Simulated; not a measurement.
Basis sets compared for `C[SiH2][SiH2][SiH2][SiH2][SiH2][SiH2][SiH2][SiH2]C`. Charge 0, multiplicity 1. Geometry PBE-D4/def2-SVP. The program on 6 threads of Intel Xeon on a shared host; times are rough, and most runs start from earlier orbitals.

```
atom   x (Å)   y (Å)   z (Å)
  C1  -4.506   2.750  -1.574
 Si2  -4.343   1.734  -3.166
 Si3  -2.094   1.615  -3.864
 Si4  -0.929   0.057  -2.540
 Si5  -1.125   0.554  -0.248
 Si6   0.101  -1.005   1.015
 Si7   2.337  -1.063   0.284
 Si8   3.503  -2.700   1.508
 Si9   3.336  -2.152   3.792
 C10   3.957  -0.384   4.086
 H11  -4.134   3.782  -1.729
 H12  -3.925   2.292  -0.750
 H13  -5.567   2.807  -1.259
 H14  -5.168   2.356  -4.266
 H15  -4.857   0.333  -2.952
 H16  -1.437   2.965  -3.708
 H17  -1.996   1.216  -5.316
 H18  -1.486  -1.325  -2.773
 H19   0.535   0.033  -2.902
 H20  -0.592   1.941   0.011
 H21  -2.580   0.538   0.152
 H22   0.055  -0.673   2.486
 H23  -0.513  -2.369   0.826
 H24   2.955   0.293   0.522
 H25   2.373  -1.334  -1.198
 H26   4.945  -2.758   1.068
 H27   2.872  -4.042   1.233
 H28   1.891  -2.274   4.204
 H29   4.132  -3.132   4.617
 H30   3.361   0.347   3.503
 H31   3.881  -0.117   5.159
 H32   5.018  -0.285   3.778
```

B3LYP takes the VWN-RPA correlation.

Binding counts from free atoms (C triplet, Si triplet, H doublet) in the same basis, without a counterpoise term.

```csv
level,functions,energy (Eh),HOMO (eV),LUMO (eV),binding per atom (eV),wall time
PBE-D4/def2-SVP,282,-2403.2992,-6.46,-1.30,3.26,9 s
B3LYP-D4/6-31G,166,-2405.2682,-7.24,-0.28,3.08,9.5 s
PBE0-D4/def2-SVP,282,-2403.5693,-7.49,-0.57,3.25,17 s
```

Problem. Estimate the rows for PBE-D4/def2-TZVP, B3LYP-D4/def2-TZVP (with forces), PBE0-D4/def2-TZVP.

Solution. 
```json
{"level": "PBE-D4/def2-TZVP", "functions": "490", "energy (Eh)": "-2404.1997", "HOMO (eV)": "-6.43", "LUMO (eV)": "-1.48", "binding per atom (eV)": "3.26", "wall time": "27 s"}
{"level": "B3LYP-D4/def2-TZVP (with forces)", "functions": "490", "energy (Eh)": "-2405.7479", "HOMO (eV)": "-7.20", "LUMO (eV)": "-0.83", "binding per atom (eV)": "3.27", "wall time": "91 s"}
{"level": "PBE0-D4/def2-TZVP", "functions": "490", "energy (Eh)": "-2404.4581", "HOMO (eV)": "-7.40", "LUMO (eV)": "-0.71", "binding per atom (eV)": "3.26", "wall time": "64 s"}
```
